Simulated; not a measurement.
Dynamic dipole polarisability and lines of the nickel ion Ni25+, [He] 2s1. Calculated with a radial shooting solver on a logarithmic mesh with Libxc functionals: non-relativistic Kohn-Sham, LDA (Slater exchange, VWN5 correlation), spin-polarised, spherical densities, point nucleus; open shells are filled with parallel spins first. Time-dependent linear response with the Hartree and adiabatic LDA kernel, continuum included through the Sternheimer equations. Lines are the poles of the dipole polarisability below minus the highest occupied eigenvalue, found on a grid refined at the orbital gaps; the lowest seven at most are given, and weak or close lines can be missed. The first line takes the name of the lowest orbital gap if no other gap lies below it; otherwise a line is named after a gap within 0.6 % of it, if that gap stands alone.

photon energy (eV)  alpha (bohr^3)
0                          0.01239
38.191                     0.02459
267.33                  -0.0002715
496.48                   0.0001209
725.62                   0.0002449
954.76                   0.0003828
1183.9                   0.0008351
1413.1                   -0.001232
1642.2                 -0.00008585
1871.3                  -0.0002182
2100.5                  -0.0003162

Lines (eV, oscillator strength): 53.951 (22.98 nm, 2s-2p), f = 0.0478; 1335.3 (0.9285 nm, 2s-3p), f = 0.389; 1777.9 (0.6974 nm, 2s-4p), f = 0.0936; 1977.9 (0.6269 nm, 2s-5p), f = 0.0385; 2085.4 (0.5945 nm, 2s-6p), f = 0.0199; 2149.9 (0.5767 nm, unassigned), f = 0.0118; 2191.5 (0.5657 nm, unassigned), f = 0.00755. Higher lines, where found, are left out when the end of the mesh affects them. Those listed give 100 % of the static polarisability (sum of f/w^2). Orbital energy gaps for comparison: 2s-2p 50.286 eV; 2s-3p 1339.3 eV; 2s-4p 1779.1 eV; 2s-5p 1978.5 eV; 2s-6p 2085.7 eV.

The calculation behind this took 6.5 s (wall time) on one thread (processor not recorded).
